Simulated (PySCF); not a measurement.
# Dipole response of Po (polonium, neutral)

[Xe] 4f14 5d10 6s2 6p4, high-spin 3P determinant. All numbers are calculated (PySCF 2.14, a scalar-relativistic core potential, in aug-cc-pwCVTZ-PP with ECP60MDF). Coupled (time-dependent) response in atomic units; α is the mean over directions.

| method | mean α (bohr³) | α xx, yy, zz | C₆ (like pair) | S(−4) |
| --- | --- | --- | --- | --- |
| TPSS | 48.17 | 44.23, 56.04, 44.23 | 603.9 | 570.8 |
| PW91 | 48.45 | 44.58, 56.20, 44.58 | 601.3 | 598.2 |

S(−4) is the Cauchy moment in α(ω) = α(0) + S(−4) ω² + …

Reference α: 44 ± 4 bohr³ (recommended; Schwerdtfeger and Nagle, table of static dipole polarizabilities (2023 update)). Published C₆: 424.0 (Gould and Bucko (2016)).

Spin-orbit coupling is absent.

α(iu) at PW91:

| u (hartree) | α(iu) (bohr³) |
| --- | --- |
| 0 | 48.45 |
| 0.0500 | 47.02 |
| 0.100 | 43.37 |
| 0.200 | 34.01 |
| 0.300 | 25.97 |
| 0.500 | 15.98 |
| 0.750 | 9.974 |
| 1.00 | 6.968 |
| 1.50 | 4.151 |
| 2.00 | 2.850 |
| 3.00 | 1.629 |
| 5.00 | 0.7430 |

The components differ because the open shell of this determinant is not spherical; for a pure term their mean is the scalar polarisability.

Energies and moments cover only the electrons outside the core potential. Spin-orbit coupling is strong in this species (close to jj coupling), so the high-spin LS determinant is a model state, not a physical level.
